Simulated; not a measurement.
Reactions of `C[CH]([AlH2])CN`.

Program: an electronic-structure code. Geometries: PBE0-D4/def2-TZVP. ΔE: electronic, gas phase. CCSD(T)/CBS is the MP2 limit (def2-TZVPP, def2-QZVPP) plus CCSD(T) − MP2 in def2-TZVPP, frozen cores. This one scheme is used for every species, atoms too. DFT in def2-TZVPP. Open shells (•) are unrestricted, without spin–orbit coupling. Spin–orbit coupling would lower the free atoms: a little for Al, C. One conformer a species, not always the lowest.

| reaction | B2PLYP (kJ/mol) | CCSD(T)/CBS(def2) (kJ/mol) |
| --- | --- | --- |
| `C[CH]([AlH2])CN` + HCl → `C[CH]([AlH2])CCl` + NH₃ | -26 | -26 |
| `C[CH]([AlH2])CN` → Al• + 3 C• + 10 H• + N• | 5247 | 5306 |
| `C[CH]([AlH2])CN` + `CCO` → `CC[O][AlH2]` + `CCCN` | -172 | -163 |
| `C[CH]([AlH2])CN` + H–F → `C[CH](F)[AlH2]` + CH₃NH₂ | 42 | 61 |
| `C[CH]([AlH2])CN` + CH₃OH → `C[O][AlH2]` + `CCCN` | -172 | -162 |

Largest T1 diagnostic: 0.018, for Al•.

Wall times of runs on species here: PBE0-D4/def2-TZVP vibrational analysis (9 runs), 1.2 s to 3.3 min each. They ran on 2 to 4 threads of various AMD EPYC and Arm Neoverse processors (where recorded). Some shared hosts; development build.
